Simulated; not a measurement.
Program: an electronic-structure code.

Input file:

```yaml
crystal:
  periodic: [false, false, false]
  atoms:
    - { symbol: Ga, position_ang: [0.275425, -0.06635, 0.48361] }
    - { symbol: H, position_ang: [-0.134417, -0.451814, 1.959327] }
    - { symbol: C, position_ang: [2.192939, 0.062191, 0.006301] }
    - { symbol: H, position_ang: [2.695181, -0.89874, 0.211383] }
    - { symbol: H, position_ang: [2.355704, 0.328228, -1.048396] }
    - { symbol: H, position_ang: [2.685729, 0.817769, 0.642058] }
    - { symbol: H, position_ang: [-0.86046, 0.208617, -0.577084] }
basis:
  gaussian: { orbitals: def2-SVP }
hamiltonian:
  xc: b3lyp
  dispersion: d4
neb:
  order_check: false
  images: 2
  f_tol: 0.05
  max_iterations: 8
  climbing: true
  final_atoms:
    - { symbol: Ga, position_ang: [-1.2147207, -0.08917209, 0.41446608] }
    - { symbol: H, position_ang: [1.62033678, 0.14467106, 1.40305792] }
    - { symbol: C, position_ang: [2.23486987, 0.08403731, 0.49182566] }
    - { symbol: H, position_ang: [2.17606758, -0.92852809, 0.06801844] }
    - { symbol: H, position_ang: [1.87816722, 0.80896231, -0.25433254] }
    - { symbol: H, position_ang: [3.27839758, 0.31283177, 0.75169431] }
    - { symbol: H, position_ang: [-0.76301733, -0.33290127, -1.19753087] }
  initial_path: idpp
  relax_end_points: true
```

Launched with:

```bash
$ dft run input.yaml --threads 1 --pin off --max-ram 2048MiB --backend cpu --events-out ev --progress --plain --runs-dir out
```

Problem. Does this input run?

Solution. The input was rejected before any iteration.

```
Error: invalid value for `basis.gaussian`: such a run doesn't read neb.relax_end_points; remove what it names
```

The B3LYP-D4/def2-SVP path search behind this (7 atoms in its input) lasted 0.03 s of wall time on one thread of Arm Neoverse V1. The host was shared, and the program was a development build.
